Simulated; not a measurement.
Al(Cl)(Me)(SiH3) (CH6AlClSi), SMILES [CH3][Al]([SiH3])[Cl]. Atoms are numbered in the order given.

```xyz
10

Al    -0.0843    -0.3811     0.2448
Cl     1.7708    -0.7728    -0.7033
C     -0.4428    -1.2299     1.9582
H      0.3397    -1.9490     2.2443
H     -1.4118    -1.7568     1.9429
H     -0.5135    -0.4681     2.7539
Si    -1.5739     1.1414    -0.9592
H     -2.8615     1.3672    -0.2267
H     -1.9075     0.5954    -2.3143
H     -0.9207     2.4752    -1.1592
```
Charge 0, spin multiplicity 1.

Coordinates come from a PBE0-D3(BJ)/def2-SVP optimisation. The structure was generated by enumeration; whether it is a known compound was not checked.

Two levels are set side by side: PBE-D3(BJ)/def2-SVP and PBE0-D3(BJ)/def2-SVP. Each level has its own optimised geometry; the coordinates shown are those of the second. Differences are taken from unrounded values.

```csv
quantity,PBE0-D3(BJ),PBE-D3(BJ),PBE-D3(BJ) minus PBE0-D3(BJ)
mean bond length (Å),1.591,1.600,0.010
bond Al1–Cl2 (Å),2.120,2.133,0.013
bond Al1–C3 (Å),1.945,1.957,0.011
bond Al1–Si7 (Å),2.447,2.455,0.008
bond C3–H4 (Å),1.101,1.108,0.008
bond C3–H5 (Å),1.103,1.111,0.008
bond C3–H6 (Å),1.104,1.112,0.008
bond Si7–H8 (Å),1.498,1.509,0.010
bond Si7–H9 (Å),1.499,1.509,0.010
bond Si7–H10 (Å),1.499,1.509,0.010
```

Exact exchange shortens and stiffens bonds; PBE has none. Differences between two approximate levels are no errors against the true value.
